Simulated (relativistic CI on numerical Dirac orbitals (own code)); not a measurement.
# Slater and spin-orbit integrals, Cf5+

Calculated at this level of theory: Dirac-Coulomb-Breit CI, orbitals from a KLI potential per configuration, model QED, valence Slater integrals scaled by 0.85, P86 correlation energy added to each configuration (own radial code, finite nucleus).

Slater integrals F^k, G^k are unscaled and averaged over j, outside the closed core [Xe] 4f14 5d10 6p6; ζ comes from projecting the Hamiltonian with its Breit term on Σ l·s of the shell.

- 5f7 6s2: F^2(5f,5f) = 95513, F^4(5f,5f) = 62898, F^6(5f,5f) = 46371, ζ(5f) = 4030.7 cm⁻¹; <r>(5f) = 1.051, <r^2>(5f) = 1.302 (bohr units).
- 5f6 6s2 7s: F^2(5f,5f) = 98355, F^4(5f,5f) = 64994, F^6(5f,5f) = 48005, ζ(5f) = 4252.5, G^3(5f,7s) = 6151.6 cm⁻¹; <r>(5f) = 1.025, <r^2>(5f) = 1.232, <r>(7s) = 2.611, <r^2>(7s) = 7.535 (bohr units).
- 5f6 6s2 8s: F^2(5f,5f) = 98678, F^4(5f,5f) = 65234, F^6(5f,5f) = 48190, ζ(5f) = 4260.3, G^3(5f,8s) = 2101 cm⁻¹; <r>(5f) = 1.022, <r^2>(5f) = 1.224, <r>(8s) = 4.557, <r^2>(8s) = 23 (bohr units).

Averages of the first 5 configurations, taken without configuration mixing, which lowers the lowest level and can move excited configurations by several eV; other configurations of the list can lie among them:

```csv
Configuration,Parity,States,Average energy above the lowest level (eV)
5f7 6s2,odd,3432,10.4
5f6 6s2 7s,even,6006,35.4
5f6 6s2 8s,even,6006,56.7
5f9,odd,2002,122.6
5f5 6s2 7s2,odd,2002,66.3
```

Run time: the run behind this took 1.3 s (wall time) on one thread (processor not recorded).
